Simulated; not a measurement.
Cost against result

The pair of HBr (SMILES Br, atoms 1–2) and CH₂F₂ (SMILES FCF, atoms 3–7), both closed shells, in one local arrangement (a lower one may exist), relaxed at PBE0-D4/def2-TZVP:

```tsv
atom	x (Å)	y (Å)	z (Å)
Br1	-0.2476	0.7823	-2.8331
H2	-0.3279	-0.3322	-1.9506
F3	0.0462	-1.0737	0.0912
C4	0.1760	-0.0441	0.9722
F5	-0.9985	0.1140	1.6127
H6	0.9479	-0.3112	1.6976
H7	0.4040	0.8648	0.4100
```

Interaction energies are counterpoise-corrected; the time is that of the whole pair.

Basis: as named in each row; cores frozen in the correlated methods. Filled d shells of the heavier atoms are correlated. The def2 sets are not built for correlating such inner shells, so the correlated values are less sure here. B3LYP uses VWN-RPA correlation. Extrapolation: Hartree–Fock as exp(−7.88 √X), correlation as X^−2.97.

Times are rough, for one single point on 4 threads of a shared host (AMD EPYC 7R43).

The estimate by CCSD(T) at an estimated basis limit (MP2 extrapolated from triple and quadruple zeta, plus CCSD(T) − MP2 in triple zeta) is -0.103 eV.

```
   method        basis  time (s)  interaction energy (eV)  method less estimate
       HF       STO-3G   under 1                    0.012                 0.115
   PBE-D4       STO-3G   under 1                   -0.107                -0.004
    SPW92     def2-SVP   under 1                   -0.172                -0.069
   PBE-D4     def2-SVP   under 1                   -0.116                -0.014
 B3LYP-D4        6-31G   under 1                   -0.109                -0.007
  PBE0-D4     def2-SVP         1                   -0.113                -0.011
revPBE-D4  def2-TZVPPD         2                   -0.086                 0.017
  BLYP-D4  def2-TZVPPD         3                   -0.092                 0.011
   PBE-D4  def2-TZVPPD         3                   -0.106                -0.004
  wB97M-V     def2-SVP         3                   -0.103                 0.000
 B3LYP-D4  def2-TZVPPD         4                   -0.099                 0.004
r2SCAN-D4  def2-TZVPPD         4                   -0.102                 0.001
  PBE0-D4  def2-TZVPPD         4                   -0.102                 0.001
 HSE06-D4  def2-TZVPPD         4                   -0.102                 0.001
  CCSD(T)     def2-SVP         4                   -0.054                 0.048
   B2PLYP  def2-TZVPPD         6                   -0.068                 0.035
  wB97M-V  def2-TZVPPD         7                   -0.096                 0.007
  wB97X-V  def2-TZVPPD         8                   -0.098                 0.005
   B97M-V  def2-TZVPPD        10                   -0.100                 0.003
      MP2  def2-QZVPPD        19                   -0.102                 0.001
  CCSD(T)  def2-TZVPPD       170                   -0.085                 0.018
```

T1 diagnostic: at most 0.012.
